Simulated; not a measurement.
Neutral livermorium, 116 electrons, occupied as [Rn] 5f14 6d10 7s2 7p4 (a chosen configuration; the ground configuration is not known).

All-electron calculation, scalar-relativistic Kohn-Sham, r2SCAN, spin-unpolarised, spherical densities, finite nucleus; meta-GGA in the generalised Kohn-Sham scheme; Fermi nuclear charge, rms radius 6.12 fm (estimated from 0.836 A^(1/3) + 0.57 fm). Program: a radial shooting solver on a logarithmic mesh with Libxc functionals.

Energy parts (eV):
total: -1405523.35
kinetic: 1924768.16
electron-nucleus: -3803161.71
Hartree: 492728.19
exchange-correlation: -19858.00

Orbitals (lengths in bohr, moments of r in powers of bohr; r(max) is where P^2 peaks):
| orbital | occ. | eigenvalue (eV) | r(max) | <r^2> |
|---|---|---|---|---|
| 1s | 2 | -212204.5 | 0.004745 | 0.0001233 |
| 2s | 2 | -44056.18 | 0.03185 | 0.001783 |
| 2p | 6 | -32177.51 | 0.03032 | 0.001944 |
| 3s | 2 | -11942.16 | 0.09299 | 0.01171 |
| 3p | 6 | -8784.226 | 0.1029 | 0.01455 |
| 3d | 10 | -7007.634 | 0.08575 | 0.01255 |
| 4s | 2 | -3492.439 | 0.2066 | 0.05222 |
| 4p | 6 | -2471.164 | 0.2345 | 0.06784 |
| 4d | 10 | -1793.791 | 0.2377 | 0.07345 |
| 4f | 14 | -1185.142 | 0.2000 | 0.06586 |
| 5s | 2 | -947.0556 | 0.4110 | 0.2000 |
| 5p | 6 | -606.4949 | 0.4753 | 0.2727 |
| 5d | 10 | -355.6086 | 0.5210 | 0.3459 |
| 6s | 2 | -193.4612 | 0.8019 | 0.7935 |
| 5f | 14 | -127.7498 | 0.5653 | 0.4731 |
| 6p | 6 | -96.4796 | 0.9747 | 1.238 |
| 6d | 10 | -27.2007 | 1.213 | 2.251 |
| 7s | 2 | -22.1721 | 1.741 | 4.349 |
| 7p | 4 | -5.3590 | 2.495 | 10.48 |

The highest occupied level is 7p at -5.359 eV. The density falls to 0.001 e/bohr^3 at r = 4.90 bohr. The electron density at the nucleus is 5.914e+07 e/bohr^3 (large components only).

Timing: the calculation behind this took 0.2 s of wall time on one thread (processor not recorded).
